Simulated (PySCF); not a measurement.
## Spinor energies of Es⁹⁴⁺ (einsteinium, charge +94)

Start: [He] 2s2 2p1; 2p3/2 filled at m_j = +3/2. Calculated with PySCF 2.14 in an even-tempered Gaussian basis (16 s from 100 bohr⁻², ratio 2.4; 14 p from 130 bohr⁻², ratio 2.4; 5 d from 420 bohr⁻², ratio 2.6; 4 f from 630 bohr⁻², ratio 2.6): generalised Hartree-Fock with the X2C-1e Hamiltonian and a Gaussian nucleus; one run each with spin-orbit coupling (SO) screened by Boettger's factors, then bare. This is a chosen level, not necessarily the ground level.

```
spinor shell  electrons  ε, screened SO (eV)  ε, bare SO (eV)  weight of nominal j (bare SO)  rms radius, bare SO (bohr)
       1s1/2          2            -152746.0        -152746.7                          1.000                      0.0135
       2s1/2          2             -38553.6         -38553.9                          1.000                      0.0534
       2p3/2          1             -32225.0         -32198.2                          1.000                      0.0536
```

```json
{"quantity": "E (hartree)", "screened SO": "-15541.24426", "bare SO": "-15540.25713"}
{"quantity": "M_J", "screened SO": "3/2", "bare SO": "3/2"}
{"quantity": "⟨J²⟩", "screened SO": "3.750", "bare SO": "3.750"}
{"quantity": "⟨L²⟩", "screened SO": "2.000", "bare SO": "2.000"}
{"quantity": "⟨S²⟩", "screened SO": "0.750", "bare SO": "0.750"}
```

Each row is a mean over spinors that exchange with the open shell spreads, by up to 97.180 eV (2s1/2).

Breit and QED terms are absent; they matter most for the inner s and p1/2 levels.

Densities and radii are taken from the X2C orbitals without a picture-change correction, which distorts them close to the nucleus.
